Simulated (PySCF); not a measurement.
C₄H₁₀O, triplet, at the geometry of the source list (a higher spin typed on purpose: for a closed-shell molecule this is an excited state) (in this run its highest filled SCF level lies above zero, so its values depend strongly on the basis, on diffuse functions most of all); PySCF with BLYP/6-31G.

This input is right and runs as meant.

Input for PySCF:
```python
from pyscf import gto, scf, dft

mol = gto.M(
    atom='''
C     2.339900    0.291400   -0.078900
C     0.853700    0.582300    0.052700
O     0.206700   -0.589600    0.500700
C    -1.181200   -0.458100    0.703200
C    -1.998700   -0.475000   -0.587900
H     2.740800   -0.026800    0.878800
H     2.494900   -0.505000   -0.800500
H     2.864000    1.183400   -0.410100
H     0.683800    1.396600    0.777000
H     0.449600    0.903500   -0.918500
H    -1.392400    0.463200    1.268200
H    -1.454800   -1.317800    1.321400
H    -3.058100   -0.487500   -0.347600
H    -1.755200   -1.363800   -1.163600
H    -1.793000    0.403100   -1.195000
''',
    basis='6-31g',
    charge=0,
    spin=2,
    verbose=4,
)

mf = dft.UKS(mol)
mf.xc = 'blyp'
mf.kernel()
```

It converges to -233.19115 Eh.

Edit:
```diff
     atom='''
-C     2.339900    0.291400   -0.078900
-C     0.853700    0.582300    0.052700
-O     0.206700   -0.589600    0.500700
-C    -1.181200   -0.458100    0.703200
-C    -1.998700   -0.475000   -0.587900
-H     2.740800   -0.026800    0.878800
-H     2.494900   -0.505000   -0.800500
-H     2.864000    1.183400   -0.410100
-H     0.683800    1.396600    0.777000
-H     0.449600    0.903500   -0.918500
-H    -1.392400    0.463200    1.268200
-H    -1.454800   -1.317800    1.321400
-H    -3.058100   -0.487500   -0.347600
-H    -1.755200   -1.363800   -1.163600
-H    -1.793000    0.403100   -1.195000
+C     2.33990000    0.29140000   -0.07890000
+C     0.85370000    0.58230000    0.05270000
+O     0.20670000   -0.58960000    0.50070000
+C    -1.18120000   -0.45810000    0.70320000
+C    -1.99870000   -0.47500000   -0.58790000
+H     2.74080000   -0.02680000    0.87880000
+H     2.49490000   -0.50500000   -0.80050000
+H     2.86400000    1.18340000   -0.41010000
+H     0.68380000    1.39660000    0.77700000
+H     0.44960000    0.90350000   -0.91850000
+H     0.44960000    0.90350000   -0.91850000
+H    -1.39240000    0.46320000    1.26820000
+H    -1.45480000   -1.31780000    1.32140000
+H    -3.05810000   -0.48750000   -0.34760000
+H    -1.75520000   -1.36380000   -1.16360000
+H    -1.79300000    0.40310000   -1.19500000
 ''',
```

Q: Predict the outcome of the edited job.

A: The line of atom 10 was pasted twice. The program stops before any SCF cycle: `RuntimeError: Electron number 43 and spin 2 are not consistent`.

Edit:
```diff
     atom='''
-C     2.339900    0.291400   -0.078900
-C     0.853700    0.582300    0.052700
-O     0.206700   -0.589600    0.500700
-C    -1.181200   -0.458100    0.703200
-C    -1.998700   -0.475000   -0.587900
-H     2.740800   -0.026800    0.878800
-H     2.494900   -0.505000   -0.800500
-H     2.864000    1.183400   -0.410100
-H     0.683800    1.396600    0.777000
-H     0.449600    0.903500   -0.918500
-H    -1.392400    0.463200    1.268200
-H    -1.454800   -1.317800    1.321400
-H    -3.058100   -0.487500   -0.347600
-H    -1.755200   -1.363800   -1.163600
-H    -1.793000    0.403100   -1.195000
+C     2.33990000    0.29140000   -0.07890000
+C     0.85370000    0.58230000    0.05270000
+O     0.20670000   -0.58960000    0.50070000
+C    -1.18120000   -0.45810000    0.70320000
+C    -1.99870000   -0.47500000   -0.58790000
+H     2.74080000   -0.02680000    0.87880000
+H     2.86400000    1.18340000   -0.41010000
+H     0.68380000    1.39660000    0.77700000
+H     0.44960000    0.90350000   -0.91850000
+H    -1.39240000    0.46320000    1.26820000
+H    -1.45480000   -1.31780000    1.32140000
+H    -3.05810000   -0.48750000   -0.34760000
+H    -1.75520000   -1.36380000   -1.16360000
+H    -1.79300000    0.40310000   -1.19500000
 ''',
```

Q: What happens when this is run?

A: The line of atom 7 (H) was lost. The program stops before any SCF cycle: `RuntimeError: Electron number 41 and spin 2 are not consistent`.

Edit:
```diff
     charge=0,
-    spin=2,
+    spin=3,
 )
```

Q: Predict the outcome of the edited job.

A: spin was given the multiplicity 2S+1, but PySCF reads 2S. The program stops before any SCF cycle: `RuntimeError: Electron number 42 and spin 3 are not consistent`.

Edit:
```diff
 mf.xc = 'blyp'
+mf.disp = 'd3-bj'
 mf.kernel()
```

Q: What does the program do after this edit?

A: The dispersion key is misspelt. The program stops before any SCF cycle: `ValueError: Unknown dispersion version d3-bj.`.

Edit:
```diff
 ''',
-    basis='6-31g',
+    basis='6-13g',
     charge=0,
```

Q: What happens when this is run?

A: The basis name is misspelt as 6-13g. The program stops before any SCF cycle: `pyscf.lib.exceptions.BasisNotFoundError: 6-13g`.
